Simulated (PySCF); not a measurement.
C₇H₁₀N₂.
Numbering: `[CH3:1][N:2]([CH3:3])[c:4]1[cH:5][cH:6][cH:7][n:8][cH:9]1` (hydrogens: H10, H11, H12 on C1; H13, H14, H15 on C3; H16 on C5; H17 on C6; H18 on C7; H19 on C9)

Cartesian coordinates in Å at the PBE0-D3(BJ)/def2-SVP level; atoms count from 1:
```xyz
19
C7H10N2 angstrom
C     -1.835   -1.287    0.327
N     -1.178   -0.098   -0.145
C     -1.944    0.925   -0.807
C      0.194   -0.042   -0.162
C      0.997   -1.081    0.351
C      2.380   -0.953    0.319
C      2.949    0.195   -0.226
N      2.208    1.179   -0.727
C      0.888    1.070   -0.701
H     -2.920   -1.120    0.342
H     -1.636   -2.172   -0.308
H     -1.527   -1.539    1.356
H     -3.013    0.714   -0.682
H     -1.751    1.923   -0.377
H     -1.733    0.982   -1.891
H      0.547   -1.982    0.769
H      3.013   -1.750    0.715
H      4.036    0.322   -0.264
H      0.332    1.907   -1.131
```

Method: PySCF, TDDFT CAM-B3LYP/def2-SVPD, vertical, gas phase, core orbitals frozen in the response.

Ground-to-excited transition dipoles (e·a0, same axes as the geometry; the sign carries no meaning), for the states with f of 0.002 or more among the lowest 10:

| state | E (eV) | μx | μy | μz |
| --- | --- | --- | --- | --- |
| S1 | 4.564 | 0.423 | -0.615 | 0.319 |
| S2 | 5.005 | 0.008 | -0.068 | -0.153 |
| S3 | 5.394 | 0.780 | 0.301 | 0.310 |
| S4 | 5.526 | -1.234 | -0.093 | 0.239 |
| S8 | 6.700 | -0.240 | -0.122 | -0.048 |
| S9 | 6.733 | 1.054 | 0.340 | -0.163 |
| S10 | 6.936 | -0.006 | -0.173 | -0.326 |

**Question.** What oscillator strength does each state have?

**Answer.** f = (2/3) ΔE |μ|² with ΔE in hartree (27.2114 eV).

```
state  |μ|² (au)  |μ| (D)      f
   S1      0.659     2.06  0.074
   S2      0.028     0.43  0.003
   S3      0.794     2.27  0.105
   S4      1.589     3.20  0.215
   S8      0.075     0.70  0.012
   S9      1.252     2.84  0.207
  S10      0.136     0.94  0.023
```

**Question.** Which bond between heavy atoms lies closest to the direction of the S4 transition dipole?

**Answer.** C5–C6, N8–C9 and N2–C4, at 10° from it; next C4–C9 at 52°.

**Question.** What angle do the transition dipoles of S1 and S4 make?

**Answer.** |cos θ| = |μa·μb| / (|μa| |μb|) = 0.38, so θ ≈ 68° (taken between 0 and 90°, since the signs are arbitrary).

**Question.** How is the summed strength of these states shared among x, y and z?

**Answer.** (2/3) Σ ΔE μα² gives 0.499 for x, 0.083 for y and 0.058 for z, 0.639 in all.

**Question.** What peak molar absorption coefficient would the strongest computed level give as a lone Gaussian band 0.4 eV wide at half height?

**Answer.** ε(max) = 2.175×10⁸ f / FWHM, with the width in cm⁻¹. S4: 2.175×10⁸ × 0.2151 / 3226 ≈ 15000 L mol⁻¹ cm⁻¹.

The vertical ionisation energy (ΔSCF) is 7.55 eV, 0.61 eV above S10.

On an Arm Neoverse V1 with one thread, shared host, this took 2.6 min wall.
